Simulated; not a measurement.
Reactions of `[CH3][Mg][O][SiH3]`.

Gas-phase electronic energies from the program, PBE0-D4/def2-TZVP geometries. CCSD(T)/CBS is the MP2 limit (def2-TZVPP, def2-QZVPP) plus CCSD(T) − MP2 in def2-TZVPP, frozen cores. This one scheme is used for every species. DFT in def2-TZVPP. B3LYP here is the variant with VWN-RPA as its local correlation; programs differ in this. Triplets are unrestricted, without spin–orbit coupling. Elements past krypton have def2 core potentials. For In, Mg outer-core shells are correlated without core-valence functions, which leaves a few kJ/mol of doubt a bond. One conformer a species, not always the lowest.

```csv
reaction,CCSD(T)/CBS(def2) (kJ/mol)
`[CH3][Mg][O][SiH3]` + CH₃SH → `C[S][Mg][O][SiH3]` + CH₄,-126
`[CH3][Mg][O][SiH3]` → `[CH2]` (triplet) + `[MgH][O][SiH3]`,?
`[CH3][Mg][O][SiH3]` + `C[NH][AlH2]` → `[CH3][MgH]` + `C[NH][AlH][O][SiH3]`,7
`[CH3][Mg][O][SiH3]` + `C[O][In]([NH2])[SH]` → `[SiH3][O][Mg][SH]` + `C[O][In]([CH3])[NH2]`,-39
`[CH3][Mg][O][SiH3]` + `F[SiH]1CN1` → `F[Si@H]1N[C@@H]1[SiH3]` + `[CH3][Mg][OH]`,119
`[CH3][Mg][O][SiH3]` + `CNC` → `[CH3][Mg][N](C)C` + `O[SiH3]`,119
`[CH3][Mg][O][SiH3]` + `COC(=O)OC` → `C[O][Mg][O][SiH3]` + `COC(C)=O`,-100
`[CH3][Mg][O][SiH3]` + H₂O → `[OH][Mg][O][SiH3]` + CH₄,?
`[CH3][Mg][O][SiH3]` → `[CH3][Mg][OH]` + `[SiH2]`,?
`[CH3][Mg][O][SiH3]` + `CN([SiH3])[SiH3]` → `[SiH3][O][Mg][N]([SiH3])[SiH3]` + `CC`,-145
```

Fill in the missing values. (Estimate.)

The calculation gave: `[CH3][Mg][O][SiH3]` → `[CH2]` (triplet) + `[MgH][O][SiH3]`: +472.2 kJ/mol; `[CH3][Mg][O][SiH3]` + H₂O → `[OH][Mg][O][SiH3]` + CH₄: -128.4 kJ/mol; `[CH3][Mg][O][SiH3]` → `[CH3][Mg][OH]` + `[SiH2]`: +360.9 kJ/mol.

Largest T1 diagnostic: 0.015, for `C[O][In]([NH2])[SH]`.

Wall-clock times of runs on species here (3 to 15 atoms): PBE0-D4/def2-TZVPP single point (27 runs), 0.2 to 8.5 s each on 2 to 4 threads, plus one NVIDIA H100 GPU for 2 of the runs; PBE0-D4/def2-TZVP vibrational analysis (25 runs), 0.8 s to 6.7 min each on 2 to 4 threads, plus one NVIDIA H100 GPU for 3 of the runs. They ran on various AMD EPYC, Arm Neoverse and Intel Xeon processors (where recorded). Some hosts and some GPUs were shared with other jobs. The program was a development build.
